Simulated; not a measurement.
A made-up structure of C2H2BO (charge +1), singlet:

B1  (-0.565, 0.958, -0.321)
O2  (0.114, -0.193, 0.065)
C3  (0.697, -1.182, 0.396)
C4  (1.359, -2.302, 0.770)
H5  (-0.045, 1.554, -1.207)
H6  (1.854, -3.239, 0.793)
(Å)

It is relaxed with PBE-D4/def2-SVP and then PBE0-D4/def2-TZVP. Atoms count as bonded within 1.22 times the sum of their covalent radii (H–H: 0.88 Å). The end point is not checked to be a true minimum.

Problem. Does its bonding change? (Judge from chemistry; the calculation decides.)

Solution. Computed: No: no bond forms or breaks.

Where it ends: The first stage lowers the energy by 2.18 eV in 8 steps. It ends as C₂H₂BO ([BH][O][C][CH]), total charge +1:
B1  (-0.141, 0.844, -0.549)
O2  (0.330, -0.203, -0.129)
C3  (0.829, -1.313, 0.314)
C4  (1.289, -2.333, 0.722)
H5  (-0.594, 1.850, -0.951)
H6  (1.701, -3.250, 1.089)
(Å)

Labels in which every atom is bracketed show which atoms are joined, not bond orders.

For scale, one of the runs: PBE0-D4/def2-TZVP relaxation, 136 basis functions, launched by `dft run in.yaml --threads 2 --pin off --events-out ev --progress --plain --max-ram 4352MiB`. The run took about 11 s on 2 CPU threads of an Arm Neoverse V1 (shared host).
